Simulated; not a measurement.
Reactions of CH₇NSSi, SMILES `NCS[SiH3]`.

Calculated with an electronic-structure code (gas phase, PBE0-D4/def2-TZVP geometries, no zero-point term in ΔE). CCSD(T)/CBS adds triple-zeta CCSD(T) − MP2 to the extrapolated MP2 energy (def2 sets, frozen cores). This one scheme is used for every species. Functionals use def2-TZVPP. B3LYP here is the variant with VWN-RPA as its local correlation; programs differ in this. def2 core potentials past Kr. For Sb, Sc outer-core shells are correlated without core-valence functions, which leaves a few kJ/mol of doubt a bond. Scalar relativity is left out up to krypton. Each species was taken in one conformer, which may not be the lowest.

```
                                                              reaction  B3LYP-D4 (kJ/mol)  r2SCAN-D4 (kJ/mol)
                       `NCS[SiH3]` + `NC(O)O` → `OC(O)N[SiH3]` + `NCS`                 15                  21
                              `NCS[SiH3]` + CH₃OH → `COCS[SiH3]` + NH₃                -23                 -25
                     `NCS[SiH3]` + `BC(C)F` → `BC(C)(F)[SiH3]` + `NCS`                 63                  58
`NCS[SiH3]` + `[OH][Sc]([OH])[OH]` → `[OH][Sc]([OH])[O][SiH3]` + `NCS`                -60                 -55
                 `NCS[SiH3]` + `[SiH3]OCS` → `[SiH3]OCS[SiH3]` + `NCS`                 -2                   0
                `NCS[SiH3]` + `[OH][SbH2]` → `NC[O][SbH2]` + `[SiH3]S`                 -6                  -5
                              `NCS[SiH3]` + CH₃SH → `CSCS[SiH3]` + NH₃                -44                 -46
                       `NCS[SiH3]` + `C1=CC1` → `[SiH3]C1C=C1` + `NCS`                 64                  68
       `NCS[SiH3]` + `[SiH3]C(Cl)Cl` → `[SiH3]C([SiH3])(Cl)Cl` + `NCS`                 57                  61
                             `NCS[SiH3]` + `FCS` → `NCSCF` + `[SiH3]S`                 -9                 -10
```

Give the CCSD(T)/CBS values in the same order. (An estimate is asked.)

The program gave: 17, -19, 64, -61, -2, -1, -48, 64, 56, -10 kJ/mol.

Largest T1 diagnostic: 0.016, for `[OH][Sc]([OH])[OH]`.

Wall-clock times of runs on species here (4 to 13 atoms): PBE0-D4/def2-TZVPP single point (24 runs), 0.3 to 6 s each; B3LYP-D4/def2-TZVPP single point (24 runs), 0.4 to 9.5 s each; r2SCAN-D4/def2-TZVPP single point (24 runs), 0.5 to 8.5 s each; PBE0-D4/def2-TZVP relaxation (24 runs), 1.4 to 80 s each; CCSD(T)/def2-TZVPP single point (24 runs), 1.4 s to 6.5 min each; PBE0-D4/def2-TZVP vibrational analysis (20 runs), 7.5 s to 3.1 min each. They ran on 2 to 4 threads of various AMD EPYC, Arm Neoverse and Intel Xeon processors (where recorded). Some hosts were shared with other jobs. The program was a development build.
